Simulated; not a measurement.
Ge(vinyl)F3 (C₂H₃F₃Ge). Charge 0, multiplicity 3. Geometry PBE0-D4/def2-SVP, that of the neutral singlet; atoms count from 1.

```csv
atom,x (Å),y (Å),z (Å)
Ge1,0.464,-0.863,-0.760
C2,0.356,0.606,0.446
C3,-0.836,0.988,0.910
H4,1.279,1.116,0.741
H5,-1.760,0.480,0.618
H6,-0.932,1.830,1.604
F7,-1.104,-1.511,-1.037
F8,1.435,-2.170,-0.213
F9,1.099,-0.475,-2.308
```

At PBE0-D4/def2-TZVP a singlet of charge 0 lies 4.18 eV below the triplet at the same geometry.

(1) Estimate the Mulliken populations from the PBE0/def2-TZVP orbitals of the program.

(2) Where does the spin sit?

(3) And the Mayer bond orders between heavy atoms (over 0.3)?

Results:

(1) 
| atom | charge (e) | spin (α − β) |
| --- | --- | --- |
| Ge1 | 1.09 | 0.04 |
| C2 | -0.25 | 0.99 |
| C3 | -0.29 | 1.11 |
| H4 | 0.17 | -0.05 |
| H5 | 0.17 | -0.05 |
| H6 | 0.15 | -0.05 |
| F7 | -0.35 | 0.00 |
| F8 | -0.35 | 0.01 |
| F9 | -0.35 | 0.01 |
Mulliken values depend strongly on the basis.

(2) Summed by element: Ge 0.04, C 2.10, H -0.16, F 0.01, of 2 unpaired in all. Largest on single atoms: C3 1.11, C2 0.99, H5 -0.05.

(3) Ge1–C2 1.06 (1.90 Å); Ge1–F7 1.00 (1.72 Å); Ge1–F8 1.01 (1.72 Å); Ge1–F9 1.01 (1.72 Å); C2–C3 0.94 (1.34 Å).
